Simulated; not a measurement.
The gradient vanishes at this geometry of Ge2H3O2 (point group C1).

```xyz
7

O     -1.8526    -0.3965    -0.3708
Ge     1.9479     0.1632    -0.1582
O      0.6218     0.1481     1.2029
Ge    -0.4323     0.6818    -0.1893
H     -1.6006    -1.3204    -0.1927
H      2.3438    -1.3849    -0.1788
H     -1.0280     2.1085    -0.1131
```
Charge 0, spin multiplicity 2.

Q: Minimum or saddle, according to PBE/def2-TZVP, unrestricted as run?

A: Minimum. Vibrational wavenumbers (cm⁻¹): 108, 171, 207, 275, 406, 412, 572, 615, 650, 662, 687, 923 (the lowest ones). Another start of this set ends 18.1 kcal/mol lower at this level (bonds 2 Ge–H, 3 Ge–O, 1 H–O; C1). At this point <S²> = 0.75.
